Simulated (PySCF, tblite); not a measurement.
Isomers of C6H13NSi, one GFN2-xTB conformer each. Single-point energies are computed at PBE0/pcSseg-1 (PySCF, gas phase, no added dispersion term), electronic only.

```
                 SMILES  GFN2-xTB relative energy (kJ/mol)
C=C(C)[C@@H]1CC[SiH2]N1                               20.2
 C=C1CC[C@H]([SiH2]N)C1                               22.6
         C[SiH2]CCCCC#N                              132.7
    C1C[SiH2]N(C2CC2)C1                                0.0
 C/C=C\[C@H]1CC[SiH2]N1                               24.9
 C/C=C/[C@H]1CC[SiH2]N1                               18.1
   C#C[C@H](C)[SiH2]NCC                              151.6
C=C[C@H](C)N([SiH3])C=C                               88.4
```

Conformers: `[CH2:1]=[C:2]([CH3:3])[C@@H:4]1[CH2:5][CH2:6][SiH2:7][NH:8]1` with C1–C2–C4–C5 93°, C2–C4–C5–C6 -160°, C4–C5–C6–Si7 37°, C5–C6–Si7–N8 -22°, C6–Si7–N8–C4 0°; `[CH2:1]=[C:2]1[CH2:3][CH2:4][C@H:5]([SiH2:6][NH2:7])[CH2:8]1` with C4–C5–Si6–N7 -168°, C5–Si6–N7–H -42° and 179°, C1–C2–C3–C4 -171°, C2–C3–C4–C5 -31°, C3–C4–C5–Si6 164°, C4–C5–C8–C2 -34°; `[CH3:1][SiH2:2][CH2:3][CH2:4][CH2:5][CH2:6][C:7]#[N:8]` with C1–Si2–C3–C4 180°, Si2–C3–C4–C5 -179°, C3–C4–C5–C6 -179°, C4–C5–C6–C7 -64°; `[CH2:1]1[CH2:2][SiH2:3][N:4]([CH:5]2[CH2:6][CH2:7]2)[CH2:8]1` with Si3–N4–C5–C6 -6°, C8–C1–C2–Si3 35°, C1–C2–Si3–N4 -16°, C2–Si3–N4–C5 -168°, N4–C5–C6–C7 111°; `[CH3:1]/[CH:2]=[CH:3]\[C@H:4]1[CH2:5][CH2:6][SiH2:7][NH:8]1` with C2–C3–C4–C5 126°, C3–C4–C5–C6 79°, C4–C5–C6–Si7 33°, C5–C6–Si7–N8 -13°, C6–Si7–N8–C4 -11°; `[CH3:1]/[CH:2]=[CH:3]/[C@H:4]1[CH2:5][CH2:6][SiH2:7][NH:8]1` with C2–C3–C4–C5 122°, C3–C4–C5–C6 80°, C4–C5–C6–Si7 33°, C5–C6–Si7–N8 -13°, C6–Si7–N8–C4 -11°; `[CH:1]#[C:2][C@H:3]([CH3:4])[SiH2:5][NH:6][CH2:7][CH3:8]` with C2–C3–Si5–N6 -55°, C3–Si5–N6–C7 -179°, Si5–N6–C7–C8 -83°; `[CH2:1]=[CH:2][C@H:3]([CH3:4])[N:5]([SiH3:6])[CH:7]=[CH2:8]` with C1–C2–C3–C4 -8°, C2–C3–N5–Si6 -127°, C3–N5–C7–C8 169°.

Question: What does PBE0/pcSseg-1 give for the same structures?

Answer: 
| SMILES | PBE0/pcSseg-1 E (Eh) | PBE0/pcSseg-1 (kJ/mol) | GFN2-xTB (kJ/mol) | point group |
| --- | --- | --- | --- | --- |
| C=C1CC[C@H]([SiH2]N)C1 | -580.19108 | 0.0 | 22.6 | C1 |
| C/C=C/[C@H]1CC[SiH2]N1 | -580.18653 | 11.9 | 18.1 | C1 |
| C=C(C)[C@@H]1CC[SiH2]N1 | -580.18643 | 12.2 | 20.2 | C1 |
| C/C=C\[C@H]1CC[SiH2]N1 | -580.18393 | 18.8 | 24.9 | C1 |
| C[SiH2]CCCCC#N | -580.18169 | 24.6 | 132.7 | C1 |
| C1C[SiH2]N(C2CC2)C1 | -580.16870 | 58.8 | 0.0 | C1 |
| C=C[C@H](C)N([SiH3])C=C | -580.13808 | 139.1 | 88.4 | C1 |
| C#C[C@H](C)[SiH2]NCC | -580.13145 | 156.6 | 151.6 | C1 |

GFN2-xTB puts C1C[SiH2]N(C2CC2)C1 lowest instead; measured from each level's own lowest isomer, the values differ by up to 108.1 kJ/mol (C[SiH2]CCCCC#N: 132.7 against 24.6). As drawn, the lowest has a C=C bond outside aromatic rings, which the highest lacks; the highest has a C≡C bond, which the lowest lacks. Neighbours about 10 kJ/mol apart or less (C/C=C/[C@H]1CC[SiH2]N1 and C=C(C)[C@@H]1CC[SiH2]N1; C=C(C)[C@@H]1CC[SiH2]N1 and C/C=C\[C@H]1CC[SiH2]N1; C/C=C\[C@H]1CC[SiH2]N1 and C[SiH2]CCCCC#N) can change places with a better method, another conformer or zero-point energy. C/C=C/[C@H]1CC[SiH2]N1 and C/C=C\[C@H]1CC[SiH2]N1 are stereoisomers, 6.9 kJ/mol apart in the conformers taken.

Question: Which frontier levels, dipoles and rotational constants go with these structures?

Answer: 
```json
{"SMILES": "C=C1CC[C@H]([SiH2]N)C1", "HOMO (eV, PBE0/pcSseg-1)": "-6.88", "LUMO (eV)": "0.36", "dipole (D)": "1.30", "A, B, C (MHz)": "3588, 966.5, 797.5"}
{"SMILES": "C/C=C/[C@H]1CC[SiH2]N1", "HOMO (eV, PBE0/pcSseg-1)": "-6.46", "LUMO (eV)": "0.54", "dipole (D)": "0.99", "A, B, C (MHz)": "3537, 894.4, 842.7"}
{"SMILES": "C=C(C)[C@@H]1CC[SiH2]N1", "HOMO (eV, PBE0/pcSseg-1)": "-6.46", "LUMO (eV)": "0.57", "dipole (D)": "0.91", "A, B, C (MHz)": "3475, 1107, 948.8"}
{"SMILES": "C/C=C\\[C@H]1CC[SiH2]N1", "HOMO (eV, PBE0/pcSseg-1)": "-6.44", "LUMO (eV)": "0.56", "dipole (D)": "0.97", "A, B, C (MHz)": "3747, 949.3, 879.4"}
{"SMILES": "C[SiH2]CCCCC#N", "HOMO (eV, PBE0/pcSseg-1)": "-8.39", "LUMO (eV)": "0.66", "dipole (D)": "4.28", "A, B, C (MHz)": "4300, 550.0, 512.5"}
{"SMILES": "C1C[SiH2]N(C2CC2)C1", "HOMO (eV, PBE0/pcSseg-1)": "-5.97", "LUMO (eV)": "0.95", "dipole (D)": "0.73", "A, B, C (MHz)": "3452, 1248, 1022"}
{"SMILES": "C=C[C@H](C)N([SiH3])C=C", "HOMO (eV, PBE0/pcSseg-1)": "-5.92", "LUMO (eV)": "0.01", "dipole (D)": "1.37", "A, B, C (MHz)": "2442, 1136, 974.9"}
{"SMILES": "C#C[C@H](C)[SiH2]NCC", "HOMO (eV, PBE0/pcSseg-1)": "-6.67", "LUMO (eV)": "0.57", "dipole (D)": "0.61", "A, B, C (MHz)": "2766, 918.4, 757.6"}
```

Question: What happens when harmonic zero-point energies from GFN2-xTB frequencies are added?

Answer: 
| SMILES | ZPE (kJ/mol) | electronic (kJ/mol) | with ZPE (kJ/mol) |
| --- | --- | --- | --- |
| C=C1CC[C@H]([SiH2]N)C1 | 458.2 | 0.0 | 0.0 |
| C/C=C/[C@H]1CC[SiH2]N1 | 459.2 | 11.9 | 12.9 |
| C=C(C)[C@@H]1CC[SiH2]N1 | 458.1 | 12.2 | 12.1 |
| C/C=C\[C@H]1CC[SiH2]N1 | 459.7 | 18.8 | 20.3 |
| C[SiH2]CCCCC#N | 453.1 | 24.6 | 19.6 |
| C1C[SiH2]N(C2CC2)C1 | 463.9 | 58.8 | 64.5 |
| C=C[C@H](C)N([SiH3])C=C | 444.5 | 139.1 | 125.4 |
| C#C[C@H](C)[SiH2]NCC | 450.8 | 156.6 | 149.1 |

The zero-point energies span 19.4 kJ/mol. The lowest isomer stays, but the order above it changes.

Wall time of the runs with 21 atoms in the input: PBE0/pcSseg-1 NMR shielding in PySCF (8 runs), 19 to 84 s each. They ran on one thread of various AMD EPYC, Arm Neoverse and Intel Xeon processors. The hosts were shared with other jobs, which can slow a run.
